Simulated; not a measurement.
**Redistribution: C4H10 + CH2I2 → C3H7I + C2H5I**

Species: C4H10 (isobutane) `CC(C)C`, singlet; CH2I2 (diiodomethane) `ICI`, singlet; C3H7I (2-iodopropane) `CC(C)I`, singlet; C2H5I (iodoethane) `CCI`, singlet. The partners trade CH3 for I; both sit on C, so the bond types are kept.

Shapes, held fixed at every level: PBE0-D4/def2-TZVP. Programs: an electronic-structure code. The zero-point and thermal change to 298 K, harmonic and unscaled (PBE0-D4/def2-TZVP), is +1.5 kJ/mol.

Question: Estimate ΔH(298 K) of this reaction.

Answer: The highest level, CCSD(T)/def2-TZVPP, gives ΔH(298 K) = -26.4 kJ/mol; the levels span -28.6 to -25.5. The column of differences is taken from that level and isn't an error. No measured value is set beside it here. For atoms past krypton def2 sets carry core potentials with scalar relativity. Correlated rows may include outer-core shells of I, which these sets cover unevenly.

```json
{"level": "PBE-D4/def2-TZVPP", "kind": "GGA", "ΔH(298 K) (kJ/mol)": "-25.5", "less CCSD(T)/def2-TZVPP": "+0.9"}
{"level": "PBE0-D4/def2-TZVPP", "kind": "global hybrid", "ΔH(298 K) (kJ/mol)": "-26.5", "less CCSD(T)/def2-TZVPP": "-0.1"}
{"level": "r2SCAN0-D4/def2-TZVPP", "kind": "global hybrid", "ΔH(298 K) (kJ/mol)": "-28.6", "less CCSD(T)/def2-TZVPP": "-2.2"}
{"level": "B2PLYP/def2-TZVPP", "kind": "double hybrid", "ΔH(298 K) (kJ/mol)": "-26.1", "less CCSD(T)/def2-TZVPP": "+0.3"}
{"level": "MP2/def2-SVP", "kind": "perturbation theory", "ΔH(298 K) (kJ/mol)": "-28.1", "less CCSD(T)/def2-TZVPP": "-1.7"}
{"level": "CCSD/def2-TZVPP", "kind": "coupled cluster or CI", "ΔH(298 K) (kJ/mol)": "-25.8", "less CCSD(T)/def2-TZVPP": "+0.6"}
{"level": "CCSD(T)/def2-TZVPP", "kind": "coupled cluster or CI", "ΔH(298 K) (kJ/mol)": "-26.4", "less CCSD(T)/def2-TZVPP": "0.0"}
```

Run times: 28 timed runs behind this (inputs of 5 to 14 atoms) took 1.4 s to 2.6 min of wall time each (median 3.1 s), on 2 to 4 threads of Arm Neoverse V2 or Intel Xeon 6975P-C (where recorded). Among them: PBE-D4/def2-TZVPP single point (4 runs), 1.4 to 2.4 s each; CCSD(T)/def2-SVP single point (4 runs), 1.9 to 5.5 s each; r2SCAN0-D4/def2-TZVPP single point (4 runs), 2.2 to 3.7 s each; PBE0-D4/def2-TZVP vibrational analysis (4 runs), 44 s to 2 min each. Each time covers all that its run computed. Some hosts were shared, so the times are rough. The program was a development build.
